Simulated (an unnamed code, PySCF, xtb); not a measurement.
Reaction R1 + R2 → P1, each structure at its B3LYP-D3(BJ)/def2-TZVP stationary point, reached from a drawn start (curvature not checked).
R1, BrH3Si (SMILES [SiH3]Br) (charge 0, multiplicity 1, Z-matrix in Å and degrees):
```
Si
H 1 1.4755
H 1 1.4755 2 110.59
H 1 1.4755 2 110.59 3 122.85
Br 1 2.2352 2 108.33 3 -118.58
```
P1, BrH6NSi (SMILES Br.N[SiH3]) (charge 0, multiplicity 1):
```xyz
9

Si     1.011     0.503     0.321
Br    -3.059    -0.117     0.553
H      2.432     0.414    -0.098
H      0.528     1.881     0.106
H      0.898     0.103     1.738
N     -0.053    -0.555    -0.591
H     -0.160    -0.354    -1.577
H      0.087    -1.552    -0.476
H     -1.684    -0.324     0.024
```
R2, NH3 (SMILES N) (charge 0, multiplicity 1):
```xyz
4

N      0.000     0.000     0.279
H      0.000     0.943    -0.093
H      0.817    -0.471    -0.093
H     -0.817    -0.471    -0.093
```

P less R. No zero-point or thermal terms; no spin–orbit coupling. One arrangement of each flexible species, with no search for the lowest. No counterpoise correction.

Programs: unnamed code (Gaussian basis) for Hartree–Fock, density functionals and correlated methods; PySCF for the D3/D4 terms; xtb for the GFN methods. Each number belongs to the level named beside it.

Q: One of these levels gives 4.89 kcal/mol for the reaction energy. Name it.
A) PBE0-D3(BJ)/def2-TZVPPD
B) GFN2-xTB
C) r2SCAN-D3(BJ)/def2-TZVPPD
D) B3LYP/def2-TZVPPD

A: A, PBE0-D3(BJ)/def2-TZVPPD. The others give 3.60 (GFN2-xTB), 4.22 (r2SCAN-D3(BJ)/def2-TZVPPD), 6.51 (B3LYP/def2-TZVPPD)

The unnamed code is a first-principles code.
